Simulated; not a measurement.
Values are calculated unless marked as measured or tabulated.
Question: Ionisation of the californium ion Cf2+, [Rn] 5f10, to [Rn] 5f9 as the strength of local exchange is varied. Level of theory: scalar-relativistic Kohn-Sham, Slater X-alpha exchange (alpha = 2/3 is LDA exchange), no correlation, spin-polarised, spherical densities, finite nucleus; open shells are filled with parallel spins first (spin-orbit coupling, left out, can overturn this in heavy ions); Fermi nuclear charge, rms radius 5.84 fm (estimated from 0.836 A^(1/3) + 0.57 fm) (a radial shooting solver on a logarithmic mesh with Libxc functionals).

alpha  E(Cf2+) (hartree)  exchange (hartree)  IE (eV)  -e of the level emptied (eV)  <r> of it (bohr)
0.557        -32802.5283           -419.4147   20.356                   13.752 (5f)             1.239
0.561        -32805.5681           -422.4683   20.433                   13.820 (5f)             1.238
0.614        -32845.8739           -462.9842   21.471                   14.735 (5f)             1.222
0.667        -32886.2323           -503.6032   22.543                   15.689 (5f)             1.206
0.697        -32909.1000           -526.6408   23.165                   16.247 (5f)             1.198
x            -33017.5682           -636.1319   26.244                   19.044 (5f)             1.162

Which alpha was used in the last row?

Answer: alpha = 0.839. NIST Atomic Spectra Database: 22.4 +/- 0.4 eV (semi-empirical). The Delta-SCF value meets it near alpha = 0.66. Open shells are spherical and high-spin; term and fine-structure splittings are not resolved. Spin-orbit splitting is averaged out at the scalar-relativistic level.

Cost: 12 timed runs behind this needed 0.31 to 0.33 s of wall time each (median 0.33 s), on one thread (processor not recorded).
